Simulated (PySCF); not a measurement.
## Removing the step error of a finite difference

System: C4H9AlClF (SMILES CCC[CH2][Al]([F])[Cl]), singlet, at a GFN2-xTB geometry (such geometries of metal compounds can be far from the true shape), atoms displaced at random by about 0.08 Å a coordinate. Level: PBE0/STO-3G, gradient (PySCF). Sums are taken with unrounded values, so a last digit can differ.

Central differences of the energy along y of atom 10 gave a gradient component of 0.090506 Eh/bohr at step 0.05 and 0.098550 Eh/bohr at step 0.2 (atomic units).

Q: Extrapolate to zero step.

A: The leading error of a symmetric difference goes as h², so A(h) = A0 + c h². Then c = (0.098550 - (0.090506))/(0.2² - 0.05²) = 0.214 (atomic units) and A0 = 0.090506 - c × 0.05² = 0.089970 Eh/bohr. The analytic value from the same program and level (with grid response) is 0.089973 Eh/bohr: the smaller step missed it by 0.000533, the extrapolation by -0.000004.
